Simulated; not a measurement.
Ca XVI, 5 electrons, occupied as [He] 2s2 2p1 (the NIST ground configuration).

Calculated with a radial shooting solver on a logarithmic mesh with Libxc functionals: non-relativistic Kohn-Sham, TPSS, spin-polarised, spherical densities, point nucleus; open shells are filled with parallel spins first; meta-GGA in the generalised Kohn-Sham scheme.

Energy parts (eV):
total: -13747.256
kinetic: 13743.386
electron-nucleus: -28661.991
Hartree: 1668.869
exchange-correlation: -497.520

Orbitals (lengths in bohr, moments of r in powers of bohr; r(max) is where P^2 peaks; r(90%) holds 90 % of the orbital's charge):
| orbital | occ. | eigenvalue (eV) | r(90%) | <r^4> | r(max) | <r> |
|---|---|---|---|---|---|---|
| 1s up | 1 | -4677.216 | 0.137 | 0.0001595 | 0.05074 | 0.07689 |
| 1s down | 1 | -4671.920 | 0.137 | 0.0001585 | 0.05072 | 0.07677 |
| 2s up | 1 | -981.0161 | 0.503 | 0.02668 | 0.2821 | 0.3290 |
| 2s down | 1 | -971.4200 | 0.506 | 0.02723 | 0.2835 | 0.3307 |
| 2p up | 1 | -932.0833 | 0.457 | 0.01814 | 0.2245 | 0.2841 |
| 2p down | 0 | -919.4686 | 0.461 | 0.01873 | 0.2257 | 0.2861 |

The highest occupied level is 2p up at -932.08 eV. For comparison, the ionisation energy in NIST's Atomic Spectra Database is 973.7 eV (semi-empirical). In exact Kohn-Sham theory the highest level is minus the ionisation energy, but local and semilocal functionals leave it too shallow, through self-interaction and a potential that decays too fast; potentials with the right tail come closer. Virial ratio -V/T = 2.00028. Summed over all electrons, <r^2> = 0.3677 bohr^2, which gives a Langevin (diamagnetic) susceptibility term of -0.291 x 10^-6 cm^3/mol. The electron density at the nucleus is 5408 e/bohr^3. The spin density at the nucleus is 0.390 e/bohr^3 (1s -4.142, 2s 4.532), a Fermi contact field of 20.4 T. The density falls to 0.001 e/bohr^3 at r = 0.98 bohr. Spin moment in Bohr magnetons: 1.

Timing: the run behind this took 0.09 s (wall time) on one thread (processor not recorded).
